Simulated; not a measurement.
Results of a calculation; reference values are marked as such.
Mean orbital radii <r> (bohr) of neutral astatine, [Hg] 6p5, at several levels of relativity; Dirac values are averaged over j with weights 2j + 1. Spin-unpolarised spherical Kohn-Sham, PBE, point nucleus unless stated (finite: rms radius 5.5391 fm), a radial shooting solver on a logarithmic mesh with Libxc functionals. A level marked "c x" has the speed of light scaled by that factor and shares open shells by 2j + 1; other Dirac levels either fill j = l - 1/2 first or share by 2j + 1.

shell  non-rel.  scalar-rel., finite nucleus  Dirac, 2j+1 shares  Dirac, low j first  change of magnitude, last against first (%)
3s       0.1874                       0.1659              0.1652              0.1652                                       -11.82
3p       0.1781                       0.1685              0.1672              0.1672                                        -6.13
3d       0.1549                       0.1528              0.1528              0.1528                                        -1.36
4s       0.4065                       0.3633              0.3630              0.3630                                       -10.70
4p       0.4080                       0.3884              0.3866              0.3866                                        -5.25
4d       0.4093                       0.4064              0.4066              0.4066                                        -0.65
4f       0.4095                       0.4177              0.4183              0.4183                                        +2.15
5s       0.8805                       0.7888              0.7893              0.7893                                       -10.35
5p       0.9340                       0.8950              0.8920              0.8921                                        -4.49
5d        1.106                        1.123               1.125               1.126                                        +1.77
6s        2.209                        1.954               1.958               1.961                                       -11.26
6p        2.688                        2.635               2.630               2.640                                        -1.78

Time and hardware: 4 timed runs behind this took 0.12 to 0.19 s of wall time each, on one thread (processor not recorded).
